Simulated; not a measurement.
Db XVI, configuration [Rn] 5f4 (not the ground configuration). All-electron calculation, scalar-relativistic Kohn-Sham, PBE, spin-polarised, spherical densities, point nucleus; open shells are filled with parallel spins first (spin-orbit coupling, left out, can overturn this in heavy ions). Program: a radial shooting solver on a logarithmic mesh with Libxc functionals.

Unscreened Slater integrals over Kohn-Sham orbitals (hartree). They are taken over the spin-up orbitals. Empty in this configuration: 6d.

| integral | value |
|---|---|
| F0(6p,6p) | 0.80387 |
| F2(6p,6p) | 0.44250 |
| F0(6p,5f) | 0.92396 |
| F2(6p,5f) | 0.39500 |
| G2(6p,5f) | 0.17470 |
| G4(6p,5f) | 0.14670 |
| F0(6p,6s) | 0.85457 |
| G1(6p,6s) | 0.53038 |
| F0(6p,5d) | 0.95280 |
| F2(6p,5d) | 0.36182 |
| G1(6p,5d) | 0.10126 |
| G3(6p,5d) | 0.10280 |
| F0(6p,6d) | 0.74056 |
| F2(6p,6d) | 0.39329 |
| G1(6p,6d) | 0.46469 |
| G3(6p,6d) | 0.29993 |
| F0(5f,5f) | 1.2126 |
| F2(5f,5f) | 0.62956 |
| F4(5f,5f) | 0.42529 |
| F6(5f,5f) | 0.31843 |
| F0(5f,6s) | 1.0227 |
| G3(5f,6s) | 0.25482 |
| F0(5f,5d) | 1.2919 |
| F2(5f,5d) | 0.66616 |
| F4(5f,5d) | 0.44999 |
| G1(5f,5d) | 0.82676 |
| G3(5f,5d) | 0.52486 |
| G5(5f,5d) | 0.38067 |
| F0(5f,6d) | 0.82521 |
| F2(5f,6d) | 0.30929 |
| F4(5f,6d) | 0.17025 |
| G1(5f,6d) | 0.10041 |
| G3(5f,6d) | 0.10009 |
| G5(5f,6d) | 0.084708 |
| F0(6s,6s) | 0.92379 |
| F0(6s,5d) | 1.0627 |
| G2(6s,5d) | 0.19068 |
| F0(6s,6d) | 0.77529 |
| G2(6s,6d) | 0.26838 |
| F0(5d,5d) | 1.3928 |
| F2(5d,5d) | 0.73873 |
| F4(5d,5d) | 0.50845 |
| F0(5d,6d) | 0.84683 |
| F2(5d,6d) | 0.27896 |
| F4(5d,6d) | 0.14246 |
| G0(5d,6d) | 0.055847 |
| G2(5d,6d) | 0.075193 |
| G4(5d,6d) | 0.067051 |
| F0(6d,6d) | 0.69438 |
| F2(6d,6d) | 0.37897 |
| F4(6d,6d) | 0.26429 |

Derived for the open shells (J is the average intra-shell exchange parameter used in DFT+U). 5f: F4/F2 = 0.676, F6/F2 = 0.506, J = (286 F2 + 195 F4 + 250 F6)/6435 = 0.05324 hartree.

Cost: the run behind this took 0.35 s on one thread (processor not recorded).
